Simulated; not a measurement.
**Energy profile**

The step: BClF₂ ([F][B]([F])[Cl]) + CH₄ → CH₃BF₂ ([CH3][B]([F])[F]) + HCl; bonds formed: B1–C6, Cl2–H5; bonds broken: B1–Cl2, H5–C6 (atoms numbered as in the saddle structure below).

B1  (-0.694, -0.151, -0.493)
Cl2  (-0.203, -2.209, -0.185)
F3  (-0.547, 0.079, -1.795)
F4  (-1.876, 0.045, 0.084)
H5  (0.383, -0.819, 0.253)
C6  (0.584, 0.550, 0.424)
H7  (1.602, 0.494, 0.037)
H8  (0.196, 1.541, 0.164)
H9  (0.556, 0.470, 1.511)
(Å)

Electronic energies by CCSD(T) at an estimated basis limit (MP2 extrapolated from triple and quadruple zeta, plus CCSD(T) − MP2 in triple zeta), on PBE0-D4/def2-TZVP structures; CH₄BClF₂, closed shell; no counterpoise correction. Basis: def2-TZVPP and def2-QZVPP; cores frozen in the correlated methods. Extrapolation: Hartree–Fock as exp(−7.88 √X), correlation as X^−2.97.

(1) Give the profile in kJ/mol, counted from the separated reactants. (To be estimated.)

The T1 diagnostic stays at or below 0.013. The start structure is not quite a true minimum (one mode of 55i cm⁻¹).

Answers

(1) Computed:
```tsv
point	kJ/mol
separated: BClF₂ (linked as [F][B]([F])[Cl]; B1, Cl2, F3, F4; singlet) + CH₄ (H5, C6, H7, H8, H9; singlet)	0.0
start structure	-5.1
saddle	209.0
end structure	54.6
separated: CH₃BF₂ (linked as [CH3][B]([F])[F]; B1, F3, F4, C6, H7, H8, H9; singlet) + HCl (Cl2, H5; singlet)	64.2
```

For scale, one of the runs: CCSD(T)/def2-TZVPP, 222 basis functions, launched by `dft run in.yaml --threads 4 --pin off --events-out ev --progress --plain --max-ram 9574MiB`. Hardware: 4 CPU threads of an Intel Xeon, shared host. Wall time 2.2 min; peak host memory 3.7 GiB.
